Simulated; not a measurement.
C6H6F2O4Ti⁻, that is cis-TiF2(malonaldehydate)2 with one electron more. Total charge -1; doublet. Geometry PBE-D4/def2-SVP, that of the neutral singlet.

| atom | x (Å) | y (Å) | z (Å) |
| --- | --- | --- | --- |
| Ti1 | -0.0322 | 0.6259 | 1.3952 |
| F2 | 0.7278 | 0.0629 | 2.8758 |
| F3 | -0.8384 | 2.0925 | 1.9294 |
| O4 | 0.7318 | -1.0740 | 0.3795 |
| C5 | 0.1254 | -2.0911 | -0.0625 |
| C6 | -1.2495 | -2.3744 | 0.1230 |
| C7 | -2.0455 | -1.5577 | 0.9287 |
| O8 | -1.6645 | -0.4734 | 1.4987 |
| H9 | 0.7399 | -2.8335 | -0.6282 |
| H10 | -1.6761 | -3.2910 | -0.3049 |
| H11 | -3.0997 | -1.8554 | 1.1281 |
| O12 | 1.6137 | 1.4623 | 0.7059 |
| C13 | 2.0349 | 1.7643 | -0.4676 |
| C14 | 1.2845 | 1.6925 | -1.6430 |
| C15 | -0.0869 | 1.3420 | -1.6074 |
| O16 | -0.7272 | 0.9853 | -0.5777 |
| H17 | 3.0855 | 2.1296 | -0.5170 |
| H18 | 1.7430 | 1.9899 | -2.5952 |
| H19 | -0.6665 | 1.4033 | -2.5609 |

At PBE-D4/def2-SVP, BLYP-D4/def2-SVP, PBE0-D4/def2-SVP the highest occupied level of the charge -1 doublet lies above zero (up to 1.51 eV). By energy differences its removal costs 1.23 eV (vertical, to the charge 0 singlet, at PBE0-D4/def2-SVP).

Q: Estimate the α-spin orbital energies around the gap (eV) with PBE-D4/def2-SVP, BLYP-D4/def2-SVP, PBE0-D4/def2-SVP.

A: 
| orbital | PBE-D4/def2-SVP | BLYP-D4/def2-SVP | PBE0-D4/def2-SVP |
| --- | --- | --- | --- |
| HOMO−5 | -2.99 | -2.82 | -4.74 |
| HOMO−4 | -2.01 | -1.86 | -3.69 |
| HOMO−3 | -1.76 | -1.61 | -3.42 |
| HOMO−2 | -1.69 | -1.48 | -2.94 |
| HOMO−1 | -1.53 | -1.34 | -2.79 |
| HOMO | 1.32 | 1.51 | 0.47 |
| LUMO | 1.55 | 1.73 | 2.24 |
| LUMO+1 | 2.21 | 2.38 | 2.97 |
| LUMO+2 | 2.49 | 2.65 | 3.87 |
| LUMO+3 | 2.65 | 2.81 | 3.88 |
| LUMO+4 | 3.75 | 3.73 | 4.41 |
| LUMO+5 | 4.32 | 4.46 | 5.47 |
| β HOMO | -1.49 | -1.30 | -2.77 |
| β LUMO | 1.78 | 1.94 | 2.64 |

Wall-clock times with 19 atoms in the input: BLYP-D4/def2-SVP single point, 13 s; PBE-D4/def2-SVP single point, 13 s; PBE0-D4/def2-SVP single point, 39 s. They ran on 4 threads of Arm Neoverse V1. Launch command: `dft run in.yaml --threads 4 --pin off --events-out ev --progress --plain --max-ram 6963MiB`. The times give a sense of scale, and aren't a controlled comparison. The hosts were shared, and the program was a development build.
